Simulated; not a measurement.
Species: Mo2+. Configuration: [Ar] 3d10 4p6 4d4 5d2 (not the ground configuration).

Method: Dirac Kohn-Sham, PBE, spin-unpolarised, spherical densities, finite nucleus; open shells are shared between the two j in proportion to 2j + 1; Fermi nuclear charge, rms radius 4.4091 fm; computed with a radial shooting solver on a logarithmic mesh with Libxc functionals.

Energy parts (hartree):
part                       energy
total                 -4042.19958
kinetic                4191.06109
electron-nucleus      -9710.67453
Hartree                1599.56117
exchange-correlation   -122.14731

Orbitals (lengths in bohr, moments of r in powers of bohr):
1s1/2: occ. 2; eigenvalue (hartree) -729.7284; <r> 0.03517; small-component weight 2.35e-02
2s1/2: occ. 2; eigenvalue (hartree) -104.3868; <r> 0.1534; small-component weight 4.81e-03
2p1/2: occ. 2; eigenvalue (hartree) -96.16073; <r> 0.1307; small-component weight 4.82e-03
2p3/2: occ. 4; eigenvalue (hartree) -92.24346; <r> 0.1353; small-component weight 4.66e-03
3s1/2: occ. 2; eigenvalue (hartree) -19.05550; <r> 0.4283; small-component weight 1.28e-03
3p1/2: occ. 2; eigenvalue (hartree) -15.92343; <r> 0.4229; small-component weight 1.23e-03
3p3/2: occ. 4; eigenvalue (hartree) -15.27740; <r> 0.4333; small-component weight 1.19e-03
3d3/2: occ. 4; eigenvalue (hartree) -9.74005; <r> 0.4123; small-component weight 1.07e-03
3d5/2: occ. 6; eigenvalue (hartree) -9.61758; <r> 0.4157; small-component weight 1.06e-03
4p1/2: occ. 2; eigenvalue (hartree) -2.80778; <r> 1.160; small-component weight 2.67e-04
4p3/2: occ. 4; eigenvalue (hartree) -2.70596; <r> 1.185; small-component weight 2.57e-04
4d3/2: occ. 1.6; eigenvalue (hartree) -1.30512; <r> 1.479; small-component weight 1.69e-04
4d5/2: occ. 2.4; eigenvalue (hartree) -1.29232; <r> 1.489; small-component weight 1.67e-04
5d3/2: occ. 0.8; eigenvalue (hartree) -0.39151; <r> 4.225; small-component weight 2.93e-05
5d5/2: occ. 1.2; eigenvalue (hartree) -0.38982; <r> 4.241; small-component weight 2.92e-05

The highest occupied level is 5d5/2 at -10.608 eV. The electron density at the nucleus is 9.06e+04 e/bohr^3.

Run time: the calculation behind this took 0.11 s on one thread (processor not recorded).
